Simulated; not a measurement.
All-electron atom: Mn2+ in [Ar] 3d5. Calculated with a radial shooting solver on a logarithmic mesh with Libxc functionals: scalar-relativistic Kohn-Sham, SCAN, spin-unpolarised, spherical densities, finite nucleus; meta-GGA in the generalised Kohn-Sham scheme; Fermi nuclear charge, rms radius 3.7057 fm.

Normalised radial functions P(r) = r R(r), r in bohr:

| r | 3s | 3d |
|---|---|---|
| 0.002562 | 0.0705 | 0.0000 |
| 0.003701 | 0.0983 | 0.0000 |
| 0.005348 | 0.1353 | 0.0000 |
| 0.007726 | 0.1825 | 0.0001 |
| 0.01107 | 0.2376 | 0.0002 |
| 0.016 | 0.2975 | 0.0005 |
| 0.02312 | 0.3469 | 0.0013 |
| 0.03314 | 0.3585 | 0.0036 |
| 0.04788 | 0.2922 | 0.0097 |
| 0.06917 | 0.1054 | 0.0248 |
| 0.09995 | -0.2037 | 0.0599 |
| 0.1433 | -0.5227 | 0.1313 |
| 0.207 | -0.6258 | 0.2637 |
| 0.2991 | -0.2593 | 0.4647 |
| 0.4286 | 0.4899 | 0.6971 |
| 0.6193 | 1.1271 | 0.8787 |
| 0.8948 | 1.1153 | 0.8935 |
| 1.293 | 0.6161 | 0.7250 |
| 1.853 | 0.1908 | 0.4721 |
| 2.677 | 0.0266 | 0.2260 |
| 3.869 | 0.0013 | 0.0687 |

3s: eigenvalue -106.87 eV, 2 radial nodes at r = 0.0795, 0.343 bohr, <r> = 0.852 bohr, 90 % of the charge inside 1.27 bohr. 3d: eigenvalue -24.122 eV, 0 radial nodes, <r> = 1.15 bohr, 90 % of the charge inside 1.97 bohr.

Timing: the run behind this took 0.07 s of wall time on one thread (processor not recorded).
